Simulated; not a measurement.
Correlation energies from several functionals, in hartree. Species: Tl3+ [Xe] 4f14 5d10; Th4+ [Rn]; Se+ [Ar] 3d10 4s2 4p3; Og [Rn] 5f14 6d10 7s2 7p6; Rg [Rn] 5f14 6d10 7s1. All-electron calculation, non-relativistic Kohn-Sham, PBE, spin-polarised, spherical densities, point nucleus. Program: a radial shooting solver on a logarithmic mesh with Libxc functionals. Every spin shell is full or empty, so the densities are truly spherical. Functionals are evaluated on that one density, not self-consistently.

[
 {"functional": "PW92", "Tl3+": "-8.3075", "Th4+": "-9.2452", "Se+": "-2.9851", "Og": "-12.886", "Rg": "-12.087"},
 {"functional": "VWN5", "Tl3+": "-8.3415", "Th4+": "-9.2817", "Se+": "-2.9995", "Og": "-12.934", "Rg": "-12.133"},
 {"functional": "LYP", "Tl3+": "-4.3066", "Th4+": "-4.7584", "Se+": "-1.5824", "Og": "-6.5808", "Rg": "-6.1981"},
 {"functional": "AM05", "Tl3+": "-7.8356", "Th4+": "-8.7299", "Se+": "-2.7579", "Og": "-12.236", "Rg": "-11.469"},
 {"functional": "OP (B88)", "Tl3+": "-4.2396", "Th4+": "-4.6813", "Se+": "-1.5218", "Og": "-6.4979", "Rg": "-6.1180"},
 {"functional": "SCAN", "Tl3+": "-4.9034", "Th4+": "-5.4774", "Se+": "-1.5934", "Og": "-7.9069", "Rg": "-7.4014"},
 {"functional": "r2SCAN", "Tl3+": "-4.9172", "Th4+": "-5.4988", "Se+": "-1.6055", "Og": "-7.9113", "Rg": "-7.4001"},
 {"functional": "B95", "Tl3+": "-6.0845", "Th4+": "-6.8370", "Se+": "-1.9034", "Og": "-9.8547", "Rg": "-9.1889"}
]

Cost: 5 timed runs behind this took 0.28 to 0.54 s of wall time each (median 0.43 s), on one thread (processor not recorded).
